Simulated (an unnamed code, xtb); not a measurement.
PBE against PBE0 for C2H11NSi2 (SMILES C[SiH2][SiH2]CN), multiplicity 1. Each level is taken at its own relaxed geometries (xtb for GFN2-xTB; the unnamed code for the rest; where no basis is named, def2-TZVP; DFT functionals carry a dispersion term only where D3 is named).

The structure compared is the lowest at PBE0 among those that both levels reach and that pass the checks made (modes over 15 cm⁻¹, clear bonding, no singlet with degenerate open orbitals and, where defined, T1 under 0.022 for singlets or 0.03 for open shells and <S²> within 0.1 of the pure value). Its geometry at PBE0:

```xyz
16

C     -1.2007    -0.9108     1.7295
Si     0.3258    -1.4920     0.8033
Si     1.4556     0.3006    -0.2037
C      0.2022     1.5064    -0.9527
N     -0.7587     0.7856    -1.7820
H     -1.8851    -0.4149     1.0378
H     -1.7223    -1.7555     2.1850
H     -0.9379    -0.2069     2.5222
H     -0.0572    -2.4788    -0.2457
H      1.2570    -2.1932     1.7361
H      2.3113     1.0417     0.7686
H      2.3537    -0.2072    -1.2846
H     -0.3350     1.9618    -0.1134
H      0.7304     2.3270    -1.4626
H     -1.4423     1.4151    -2.1843
H     -0.2967     0.3210    -2.5535
```
Charge 0, spin multiplicity 1.

```
quantity                                                                                                                GFN2-xTB    PBE   PBE0  PBE − PBE0
----------------------------------------------------------------------------------------------------------------------  --------  -----  -----  ----------
C[SiH2][SiH2]CN (C1) above C[SiH2][SiH2]CN (C1) [another conformation, N–C–Si–Si torsions 176° against 50°] (kcal/mol)         -    0.6    0.7        -0.1
C[SiH2][SiH2]CN (C1) above C[SiH2][SiH2]CN (C1) [another conformation, C–Si–Si–C torsions 69° against 41°] (kcal/mol)          -    0.8    0.8        -0.1
C[SiH2][SiH2]CN (C1) above C[SiH2][SiH2]CN (C1) [another conformation, C–Si–Si–C torsions 173° against 41°] (kcal/mol)       0.6    0.5    0.6        -0.1
C[SiH2][SiH2]CN (C1) above C[SiH2][SiH2]CN (C1) [another conformation, C–Si–Si–C torsions 168° against 41°] (kcal/mol)         -    0.3    0.4         0.0
mean C–H bond (Å)                                                                                                          1.090  1.102  1.095      +0.007
mean C–Si bond (Å)                                                                                                         1.907  1.898  1.886      +0.012
mean N–C bond (Å)                                                                                                          1.460  1.472  1.460      +0.013
mean N–H bond (Å)                                                                                                          1.015  1.022  1.012      +0.010
mean Si–H bond (Å)                                                                                                         1.473  1.502  1.492      +0.009
mean Si–Si bond (Å)                                                                                                        2.313  2.355  2.346      +0.009
highest mode (cm⁻¹)                                                                                                         3403   3472   3601        -129
harmonic zero-point energy (kcal/mol)                                                                                      76.83  76.39  78.86       -2.46
```

A dash: that level gave no like point that passes the checks.

Energy differences are electronic, without zero-point terms. The ab initio and DFT runs are restricted. Only some starts were tried; other isomers or loose complexes may lie lower. Modes are matched by rank, not by symmetry. 

PBE0 is itself an approximate functional, so these are differences between two approximations. Differences are taken before rounding.
Bonds are judged by distance (1.2 times the sum of covalent radii, 1.32 for bridging hydrogen, 1.5 where pieces are held stiffly; atoms across a flat four-ring of two O, N, S or halogen bridges, and doubly bridged s-block atoms, are not joined).
